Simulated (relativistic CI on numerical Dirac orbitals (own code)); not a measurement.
Radial parameters of Og70+

Computed by Dirac-Coulomb-Breit CI, KLI orbitals optimised for each configuration, a model potential for QED, unscaled Slater integrals (own radial code, finite nucleus).

Slater integrals F^k, G^k are unscaled and averaged over j, outside the closed core [Ar] 3d10; ζ comes from projecting the Hamiltonian with its Breit term on Σ l·s of the shell.

- 4s²4p⁶4d¹⁰4f²: F^2(4f,4f) = 520830, F^4(4f,4f) = 343130, F^6(4f,4f) = 252160, ζ(4f) = 139640 cm⁻¹; <r>(4f) = 0.2063, <r^2>(4f) = 0.04807 (bohr units).
- 4s²4p⁶4d⁹4f³: ζ(4d) = 613360, F^2(4f,4f) = 520250, F^4(4f,4f) = 342720, F^6(4f,4f) = 251860, F^2(4d,4f) = 444660, F^4(4d,4f) = 287440, G^1(4d,4f) = 426450, G^3(4d,4f) = 302100, G^5(4d,4f) = 224430, ζ(4f) = 138980 cm⁻¹; <r>(4d) = 0.2255, <r^2>(4d) = 0.05839, <r>(4f) = 0.2065, <r^2>(4f) = 0.04816 (bohr units).
- 4s²4p⁶4d¹⁰4f5s: ζ(4f) = 141060, G^3(4f,5s) = 74745 cm⁻¹; <r>(4f) = 0.2056, <r^2>(4f) = 0.04771, <r>(5s) = 0.3493, <r^2>(5s) = 0.1369 (bohr units).

Averages of the first 10 configurations, taken without configuration mixing, which lowers the lowest level and can move excited configurations by several eV; other configurations of the list can lie among them:

```json
{"Configuration": "4s²4p⁶4d¹⁰4f²", "Parity": "even", "States": "91", "Average energy above the lowest level (eV)": "75.5"}
{"Configuration": "4s²4p⁶4d⁹4f³", "Parity": "odd", "States": "3640", "Average energy above the lowest level (eV)": "628.8"}
{"Configuration": "4s²4p⁶4d¹⁰4f5s", "Parity": "odd", "States": "28", "Average energy above the lowest level (eV)": "907.1"}
{"Configuration": "4s²4p⁵4d¹⁰4f³", "Parity": "even", "States": "2184", "Average energy above the lowest level (eV)": "1536.7"}
{"Configuration": "4s²4p⁶4d¹⁰5s²", "Parity": "even", "States": "1", "Average energy above the lowest level (eV)": "1759.8"}
{"Configuration": "4s²4p⁶4d¹⁰4f5p", "Parity": "even", "States": "84", "Average energy above the lowest level (eV)": "1363.6"}
{"Configuration": "4s²4p⁶4d⁹4f²5s", "Parity": "even", "States": "1820", "Average energy above the lowest level (eV)": "1454.3"}
{"Configuration": "4s4p⁶4d¹⁰4f³", "Parity": "odd", "States": "728", "Average energy above the lowest level (eV)": "2586.5"}
{"Configuration": "4s²4p⁶4d¹⁰5s5p", "Parity": "odd", "States": "12", "Average energy above the lowest level (eV)": "2211.3"}
{"Configuration": "4s²4p⁶4d⁹4f5s²", "Parity": "odd", "States": "140", "Average energy above the lowest level (eV)": "2300.9"}
```

The calculation behind this took 1.7 s (wall time) on one thread (processor not recorded).
